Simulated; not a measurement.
Program: an electronic-structure code.

Input:

```yaml
crystal:
  periodic: [false, false, false]
  atoms:
    - { symbol: B, position_ang: [0.017437, -0.605342, -0.37727] }
    - { symbol: F, position_ang: [0.085802, -1.10242, 0.889187] }
    - { symbol: O, position_ang: [1.121504, -0.648319, -1.182983] }
    - { symbol: H, position_ang: [1.880676, -1.030583, -0.724203] }
    - { symbol: "N", position_ang: [-1.187529, -0.045935, -0.827005] }
    - { symbol: H, position_ang: [-2.029564, -0.04974, -0.268942] }
    - { symbol: H, position_ang: [-1.289172, 0.338917, -1.7559] }
    - { symbol: P, position_ang: [-0.456703, 2.662247, 1.093457] }
    - { symbol: H, position_ang: [-1.871021, 2.431344, 1.18843] }
    - { symbol: H, position_ang: [-0.425501, 3.441103, 2.301771] }
    - { symbol: H, position_ang: [-0.129828, 1.442228, 1.772861] }
basis:
  gaussian: { orbitals: cc-pVDZ }
hamiltonian:
  xc: b3lyp
  dispersion: d4
neb:
  order_check: false
  images: 9
  f_tol: 0.05
  max_iterations: 8
  optimiser: lbfgs
  climbing: immediate
  final_atoms:
    - { symbol: B, position_ang: [-0.10680373, 0.68052883, -0.41325475] }
    - { symbol: F, position_ang: [-0.45476236, -0.37040946, 2.28791859] }
    - { symbol: O, position_ang: [1.19142979, 0.23742938, -0.42598478] }
    - { symbol: H, position_ang: [1.30523094, -0.62213683, -0.85582762] }
    - { symbol: "N", position_ang: [-1.18100671, 0.02874816, -1.03990234] }
    - { symbol: H, position_ang: [-1.09804112, -0.87510837, -1.49203944] }
    - { symbol: H, position_ang: [-2.13695952, 0.3494888, -0.96452063] }
    - { symbol: P, position_ang: [-0.35777466, 2.45617928, 0.38944671] }
    - { symbol: H, position_ang: [-1.59887568, 2.19545884, 1.05947473] }
    - { symbol: H, position_ang: [0.45103555, 2.24727566, 1.55690492] }
  initial_path: idpp
```

Launched with:

```bash
$ dft run input.yaml --threads 2 --pin off --max-ram 3072MiB --backend cpu --events-out ev --progress --plain --runs-dir out
```

Question: What happens when this is run?

Answer: The program refused the input.

```
Error: invalid value for `neb.final_atoms`: lists 10 atoms but crystal.atoms has 11 — the final endpoint must contain the same atoms in the same order
```

Timing: the B3LYP-D4/cc-pVDZ path search behind this (11 atoms in its input) lasted 0.02 s of wall time on 2 threads of Intel Xeon 6975P-C (Granite Rapids). The host was shared, and the program was a development build.
